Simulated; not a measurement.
Isolated molecules relaxed with PBE0-D4/def2-TZVP; ΔE leaves out vibrations. CCSD(T)/CBS adds triple-zeta CCSD(T) − MP2 to the extrapolated MP2 energy (def2 sets, frozen cores). This one scheme is used for every species. DFT in def2-TZVPP. One conformer a species, not always the lowest.

`NC[SiH2]P` + NH₃ → `NC[SiH2]N` + PH₃  (cleavage of the Si–P bond)

`NC[SiH2]P`:

```xyz
12

N     1.602    0.927   -0.428
C     0.655    0.804    0.671
Si   -1.009    0.184    0.044
P    -0.668   -1.789   -1.006
H     2.508    1.237   -0.102
H     1.737    0.041   -0.898
H     0.986    0.161    1.504
H     0.479    1.796    1.103
H    -1.574    1.121   -0.961
H    -1.956    0.063    1.188
H    -0.717   -2.555    0.189
H    -2.041   -1.988   -1.303
```

NH₃:

Cartesian coordinates in Å:
```
N -0.113 0.253 -0.053
H -0.361 -0.084 0.869
H -0.424 -0.445 -0.718
H 0.898 0.276 -0.098
```

`NC[SiH2]N`:

Z-matrix (Å, degrees):
```
C
Si 1 1.879
N 1 1.465 2 108.4
H 1 1.101 2 111.2 3 -127.1
H 1 1.095 2 106.9 3 116.8
N 2 1.717 1 106.2 3 -58.5
H 2 1.500 1 107.4 3 65.2
H 2 1.489 1 112.0 3 -177.9
H 3 1.012 1 111.3 2 174.2
H 3 1.013 1 110.5 2 -67.3
H 6 1.007 2 121.3 1 -179.0
H 6 1.010 2 115.6 1 41.2
```

PH₃:

```xyz
4

P    -0.325    0.322   -0.358
H    -0.781   -0.127    0.910
H     0.922    0.761    0.160
H     0.184   -0.955   -0.713
```

CCSD(T)/CBS gives -27.2 kJ/mol.

Problem. Another level gave -25.1 kJ/mol. Which?
A. B2PLYP/def2-TZVPP
B. PBE0-D4/def2-TZVPP
C. HF/def2-TZVPP
D. r2SCAN-D4/def2-TZVPP

Solution. D. r2SCAN-D4 -25.1, B2PLYP -33.5, PBE0-D4 -18.8, HF/def2-TZVPP -46.6 kJ/mol.

Largest T1 diagnostic among the species: 0.013.

The D4 term adds +4.2 kJ/mol with B3LYP and +2.4 kJ/mol with PBE0; it sums over pairs of atoms, weighted by their polarisabilities, and B3LYP, whose exchange is more repulsive, gets the larger term. From PBE to PBE0 (25 % exact exchange), in def2-TZVPP and without D4, ΔE moves by −3.8 kJ/mol.

B3LYP here is the variant with VWN-RPA as its local correlation; programs differ in this.

CCSD(T)/CBS has its own doubt, a few kJ/mol and more with outer-core shells, so smaller differences from it don't rank the levels.

Wall times of runs on species here (4 to 12 atoms): PBE0-D4/def2-TZVPP single point (4 runs), 0.46 to 2.4 s each on 2 to 4 threads; r2SCAN-D4/def2-TZVPP single point (4 runs), 1.4 to 3.9 s each on 2 to 4 threads; PBE0-D4/def2-TZVP vibrational analysis (2 runs), 7.5 to 8.5 s each on 2 threads; PBE0-D4/def2-TZVP relaxation (4 runs), 2.4 to 22 s each on 2 to 4 threads; CCSD(T)/def2-TZVPP single point (4 runs), 1 to 88 s each on 2 to 4 threads. They ran on AMD EPYC 7R13 or Arm Neoverse V2 (where recorded). Some hosts were shared, so the times are rough. The program was a development build.
